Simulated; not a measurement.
Basis-set extrapolation for C$_{4}$H$_{7}$ClSi, SMILES `C=C1[SiH2]CC1Cl` (PBE0-D4/def2-TZVP geometry, frozen core, the Gaussian-basis code of the program). Multiplicity 1, RHF reference.

```
                      def2-TZVPP   def2-QZVPP
                 HF  -904.013606  -904.041945
    MP2 correlation    -0.966265    -1.036225
CCSD(T) correlation    -1.071780      not run
```

Energies in hartree. Use E(X) = E(∞) + A·exp(−7.88·√X) for Hartree–Fock and E(X) = E(∞) + B·X^(−2.97) for correlation, with X = 3 and 4, and add CCSD(T) minus MP2 of the smaller set to the MP2 limit.

Q: What is the CCSD(T) energy at the basis-set limit?

A: HF limit: -904.041945 + (-0.028339) × 0.13774 = -904.04585. MP2 limit: -1.036225 + (-0.069960) × 0.74074 = -1.08805. Higher-order term: -1.071780 − (-0.966265) = -0.10551. Total: -905.23941 hartree, 404.4 kJ/mol below CCSD(T)/def2-TZVPP.

Wall times of runs on this molecule (13 atoms): PBE0-D4/def2-TZVPP single point, 3.6 s; PBE0-D4/def2-TZVP relaxation, 19 s. They ran on one NVIDIA H100 GPU, with 2 threads of AMD EPYC 7R13. The hosts and some GPUs were shared with other jobs. The program was a development build.
